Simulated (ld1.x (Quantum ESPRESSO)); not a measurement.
# zinc (Zn): TM pseudisation with PBEsol, scalar-relativistic reference atom.

- Element: zinc (Zn)
- Generator: ld1.x (Quantum ESPRESSO) 7.5
- Type: norm-conserving Troullier–Martins (Kleinman–Bylander form)
- Functional: PBEsol
- Relativity: scalar-relativistic
- Frozen core: [Ar]
- Valence charge: 12
- Reference configuration: 3d10 4s0 4p0 (charge +2)
- Partial waves: 4s (bound, empty): rc 1.90 bohr; 4p (bound, empty): rc 2.40 bohr; 3d (bound): rc 0.85 bohr; 4f channel at 0.05 Ry: rc 2.25 bohr
- Local potential: all-electron potential smoothed inside 1.65 bohr (lloc = -2)
- Core correction: none

All-electron outer shells of the reference configuration (PBEsol, scalar-relativistic, ld1.x):

```tsv
shell	level (eV)	outermost node (bohr)	outermost maximum (bohr)
3p	-104.12	0.25	0.59
3d	-30.83	–	0.57
4s	-22.83	0.84	1.89
4p	-15.43	0.91	2.28
```

Task: Does this generation succeed?

Result: No. ld1.x (Quantum ESPRESSO) 7.5 stopped with "run_pseudo: Errors in PS-KS equation": the pseudo-atom solver did not find the valence states with the expected number of nodes, which is the usual sign of a ghost state.

The calculation behind this lasted 0.35 s of wall time on one thread (processor not recorded).
